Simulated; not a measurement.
C2H3AlO, SMILES `C#[C][AlH][OH]`. Charge 0, multiplicity 1.

| atom | x (Å) | y (Å) | z (Å) |
| --- | --- | --- | --- |
| C1 | -0.0522 | 1.0716 | -1.8385 |
| C2 | 0.1691 | 0.4553 | -0.8203 |
| Al3 | 0.5365 | -0.5140 | 0.7794 |
| O4 | -0.7405 | -0.9546 | 1.7959 |
| H5 | -0.2455 | 1.6146 | -2.7362 |
| H6 | 1.9867 | -0.9314 | 1.2083 |
| H7 | -1.6540 | -0.7415 | 1.6114 |

Question: List the harmonic frequencies (cm⁻¹, unscaled) at PBE0-D4/def2-TZVP. (Best estimate.)

Answer: The calculation gave: 126, 182, 303, 398, 512, 561, 620, 697, 725, 747, 874, 1994, 2128, 3456, 3958.

Question: Is this a minimum?

Answer: Yes, all 15 modes are real.

Question: Give the ideal-gas thermochemistry at 298.15 K and 1 bar (rigid rotor, harmonic oscillator; point group Cs, symmetry number 1).

Answer: Zero-point energy 103.4 kJ/mol; H(298) − E = 121.0 kJ/mol; entropy 309.2 J/(mol·K), of which translation 161.8, rotation 104.5, vibration 42.9; G(298) − E = 28.8 kJ/mol.

Wall-clock times of runs on this molecule (7 atoms): PBE0-D4/def2-TZVP relaxation, 26 s; PBE0-D4/def2-TZVP vibrational analysis, 2.2 min. They ran on 2 threads of Intel Xeon Platinum 8259CL. The hosts were shared, so the times are rough. The program was a development build.
